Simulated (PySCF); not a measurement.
Intended: O₂Zr, charge +1, doublet, at a GFN2-xTB geometry (such geometries of metal compounds can be far from the true shape) (the multiplicity is a formal guess) (all electrons, no relativity), PySCF with TPSS/3-21G.

PySCF was given this input:
```python
from pyscf import gto, scf, dft

mol = gto.M(
    atom='''
Zr   -0.15826003   -0.17493685   -0.22637589
O     1.46587311    0.63453628   -0.33464232
O    -0.67457295    0.24014796    1.46652175
''',
    basis='3-21g',
    charge=1,
    spin=2,
    verbose=3,
)

mf = dft.UKS(mol)
mf.xc = 'tpss'
mf.kernel()
```

What the program printed (banner, timings and long lists left out):

```
Traceback (most recent call last):
  File "input.py", line 3, in <module>
  File "site-packages/pyscf/gto/mole.py", line 119, in M
  File "site-packages/pyscf/gto/mole.py", line 2604, in build
  File "site-packages/pyscf/gto/mole.py", line 2392, in nelec
RuntimeError: Electron number 55 and spin 2 are not consistent
Note mol.spin = 2S = Nalpha - Nbeta, not 2S+1
```

**Question.** Why isn't this the intended calculation, and what should change?

**Answer.** spin was given the multiplicity 2S+1, but PySCF reads 2S. The run stops with an error: `RuntimeError: Electron number 55 and spin 2 are not consistent`. Mend: spin=1.
```diff
     charge=1,
-    spin=2,
+    spin=1,
 )
```
The mended run converges to -3673.40977 Eh.
